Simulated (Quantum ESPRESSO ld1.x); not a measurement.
The run below uses ld1.x (Quantum ESPRESSO 7.5).

```
 &input
    zed=84.0,
    iswitch=1,
    rel=1,
    lsd=1,
    dft='PW',
    config='[Hg] 6p1',
    verbosity='high',
    prefix='ld1',
    max_out_wfc=37,
    file_charge='ld1.rho',
 /
```

Command: `OMP_NUM_THREADS=1 ld1.x < ld1.in > ld1.out`

Standard output:

```
     Program LD1 v.7.5 starts

     --------------------------- All-electron run ----------------------------

     scalar relativistic calculation

     atomic number is 84.00
     dft =PW   lsd =1 sic =0 latt =0  beta=0.20 tr2=1.0E-14
     Exchange-correlation= PW
                           (   1   4   0   0   0   0   0)
     mesh =2131 r(mesh) = 100.40211 a.u. xmin = -8.00 dx = 0.00800
     1 Ry =  13.60569312 eV, c = 137.03599908

     n l     nl                  e(Ry)          e(Ha)          e(eV)
     1 0     1S 1( 1.00)   -6853.595062902   -3426.797531451 -93247.9112151
     2 0     2S 1( 1.00)   -1238.813118496    -619.406559248 -16854.9111270
     2 1     2P 1( 3.00)   -1057.146434654    -528.573217327 -14383.2099760
     3 0     3S 1( 1.00)    -302.271900479    -151.135950239  -4112.6187176
     3 1     3P 1( 3.00)    -250.576638659    -125.288319329  -3409.2688494
     4 0     4S 1( 1.00)     -71.898282474     -35.949141237   -978.2259674
     4 1     4P 1( 3.00)     -54.964851079     -27.482425539   -747.8348963
     3 2     3D 1( 5.00)    -199.457031465     -99.728515732  -2713.7511613
     5 0     5S 1( 1.00)     -14.802280589      -7.401140295   -201.3952872
     5 1     5P 1( 3.00)      -9.958751492      -4.979375746   -135.4957167
     4 2     4D 1( 5.00)     -35.878429773     -17.939214886   -488.1509052
     6 0     6S 1( 1.00)      -3.263805660      -1.631902830    -44.4063382
     5 2     5D 1( 5.00)      -4.582939778      -2.291469889    -62.3540722
     4 3     4F 1( 7.00)     -14.910566057      -7.455283028   -202.8685861
     6 1     6P 1( 1.00)      -2.259368415      -1.129684207    -30.7402733
     1 0     1S 2( 1.00)   -6853.593282328   -3426.796641164 -93247.8869892
     2 0     2S 2( 1.00)   -1238.812299091    -619.406149546 -16854.8999784
     2 1     2P 2( 3.00)   -1057.145190397    -528.572595199 -14383.1930470
     3 0     3S 2( 1.00)    -302.270824270    -151.135412135  -4112.6040751
     3 1     3P 2( 3.00)    -250.575457139    -125.287728569  -3409.2527740
     4 0     4S 2( 1.00)     -71.896576920     -35.948288460   -978.2027622
     4 1     4P 2( 3.00)     -54.962998322     -27.481499161   -747.8096883
     3 2     3D 2( 5.00)    -199.455956835     -99.727978418  -2713.7365403
     5 0     5S 2( 1.00)     -14.797597654      -7.398798827   -201.3315726
     5 1     5P 2( 3.00)      -9.953203118      -4.976601559   -135.4202272
     4 2     4D 2( 5.00)     -35.876388310     -17.938194155   -488.1231297
     6 0     6S 2( 1.00)      -3.213137751      -1.606568875    -43.7169662
     5 2     5D 2( 5.00)      -4.569829253      -2.284914626    -62.1756944
     4 3     4F 2( 7.00)     -14.908329846      -7.454164923   -202.8381609
     6 1     6P 2( 0.00)      -2.199770103      -1.099885052    -29.9293970

     final scf error:  7.0E-15 reached in  23 iterations

     Etot =  -44358.157731 Ry,  -22179.078866 Ha, -603523.481590 eV
     Total magnetization:    1.00 Bohr mag.

     Ekin =   50507.890079 Ry,   25253.945039 Ha,  687194.852698 eV
     Encl = -110884.385750 Ry,  -55442.192875 Ha,-1508658.924648 eV
     Eh   =   16798.853841 Ry,    8399.426921 Ha,  228560.050180 eV
     Exc  =    -780.515901 Ry,    -390.257950 Ha,  -10619.459820 eV

     normalization and overlap integrals

     s(1S/1S) =  1.000000  <r> =   0.0155  <r2> =    0.0003  r(max) =   0.0095
     s(1S/2S) = -0.043258
     s(1S/3S) = -0.018970
     s(1S/4S) = -0.009489
     s(1S/5S) = -0.004472
     s(1S/6S) = -0.001788
     s(2S/2S) =  1.000000  <r> =   0.0654  <r2> =    0.0051  r(max) =   0.0553
     s(2S/3S) = -0.012309
     s(2S/4S) = -0.005861
     s(2S/5S) = -0.002732
     s(2S/6S) = -0.001090
     s(2P/2P) =  1.000000  <r> =   0.0597  <r2> =    0.0044  r(max) =   0.0464
     s(2P/3P) = -0.009504
     s(2P/4P) = -0.004297
     s(2P/5P) = -0.001876
     s(2P/6P) = -0.000687
     s(3S/3S) =  1.000000  <r> =   0.1688  <r2> =    0.0326  r(max) =   0.1565
     s(3S/4S) = -0.004307
     s(3S/5S) = -0.001935
     s(3S/6S) = -0.000767
     s(3P/3P) =  1.000000  <r> =   0.1712  <r2> =    0.0340  r(max) =   0.1565
     s(3P/4P) = -0.003588
     s(3P/5P) = -0.001511
     s(3P/6P) = -0.000550
     s(4S/4S) =  1.000000  <r> =   0.3702  <r2> =    0.1547  r(max) =   0.3483
     s(4S/5S) = -0.001383
     s(4S/6S) = -0.000537
     s(4P/4P) =  1.000000  <r> =   0.3957  <r2> =    0.1778  r(max) =   0.3713
     s(4P/5P) = -0.001099
     s(4P/6P) = -0.000393
     s(3D/3D) =  1.000000  <r> =   0.1552  <r2> =    0.0282  r(max) =   0.1271
     s(3D/4D) = -0.002631
     s(3D/5D) = -0.000909
     s(5S/5S) =  1.000000  <r> =   0.8082  <r2> =    0.7313  r(max) =   0.7506
     s(5S/6S) = -0.000330
     s(5P/5P) =  1.000000  <r> =   0.9197  <r2> =    0.9524  r(max) =   0.8396
     s(5P/6P) = -0.000232
     s(4D/4D) =  1.000000  <r> =   0.4145  <r2> =    0.1981  r(max) =   0.3743
     s(4D/5D) = -0.000730
     s(6S/6S) =  1.000000  <r> =   1.9269  <r2> =    4.1418  r(max) =   1.7388
     s(5D/5D) =  1.000000  <r> =   1.1656  <r2> =    1.5599  r(max) =   0.9932
     s(4F/4F) =  1.000000  <r> =   0.4290  <r2> =    0.2190  r(max) =   0.3346
     s(6P/6P) =  1.000000  <r> =   2.3502  <r2> =    6.1684  r(max) =   2.1068
     s(1S/1S) =  1.000000  <r> =   0.0155  <r2> =    0.0003  r(max) =   0.0095
     s(1S/2S) = -0.043258
     s(1S/3S) = -0.018970
     s(1S/4S) = -0.009489
     s(1S/5S) = -0.004472
     s(1S/6S) = -0.001803
     s(2S/2S) =  1.000000  <r> =   0.0654  <r2> =    0.0051  r(max) =   0.0553
     s(2S/3S) = -0.012309
     s(2S/4S) = -0.005861
     s(2S/5S) = -0.002733
     s(2S/6S) = -0.001099
     s(2P/2P) =  1.000000  <r> =   0.0597  <r2> =    0.0044  r(max) =   0.0464
     s(2P/3P) = -0.009504
     s(2P/4P) = -0.004297
     s(2P/5P) = -0.001877
     s(2P/6P) = -0.000689
     s(3S/3S) =  1.000000  <r> =   0.1688  <r2> =    0.0326  r(max) =   0.1565
     s(3S/4S) = -0.004307
     s(3S/5S) = -0.001935
     s(3S/6S) = -0.000773
     s(3P/3P) =  1.000000  <r> =   0.1712  <r2> =    0.0340  r(max) =   0.1565
     s(3P/4P) = -0.003588
     s(3P/5P) = -0.001511
     s(3P/6P) = -0.000552
     s(4S/4S) =  1.000000  <r> =   0.3702  <r2> =    0.1547  r(max) =   0.3483
     s(4S/5S) = -0.001383
     s(4S/6S) = -0.000541
     s(4P/4P) =  1.000000  <r> =   0.3957  <r2> =    0.1778  r(max) =   0.3713
     s(4P/5P) = -0.001099
     s(4P/6P) = -0.000394
     s(3D/3D) =  1.000000  <r> =   0.1552  <r2> =    0.0282  r(max) =   0.1271
     s(3D/4D) = -0.002631
     s(3D/5D) = -0.000911
     s(5S/5S) =  1.000000  <r> =   0.8081  <r2> =    0.7311  r(max) =   0.7506
     s(5S/6S) = -0.000333
     s(5P/5P) =  1.000000  <r> =   0.9192  <r2> =    0.9514  r(max) =   0.8396
     s(5P/6P) = -0.000233
     s(4D/4D) =  1.000000  <r> =   0.4145  <r2> =    0.1981  r(max) =   0.3743
     s(4D/5D) = -0.000732
     s(6S/6S) =  1.000000  <r> =   1.9194  <r2> =    4.1127  r(max) =   1.7388
     s(5D/5D) =  1.000000  <r> =   1.1619  <r2> =    1.5490  r(max) =   0.9932
     s(4F/4F) =  1.000000  <r> =   0.4290  <r2> =    0.2190  r(max) =   0.3346
     s(6P/6P) =  1.000000  <r> =   2.3516  <r2> =    6.1860  r(max) =   2.1068

     ------------------------ End of All-electron run ------------------------
```

Run on one thread of a shared host, so times are rough (Intel(R) Xeon(R) Processor @ 2.60GHz): 0.86 s of CPU time, 0.89 s wall, 23 iterations on 2131 mesh points.
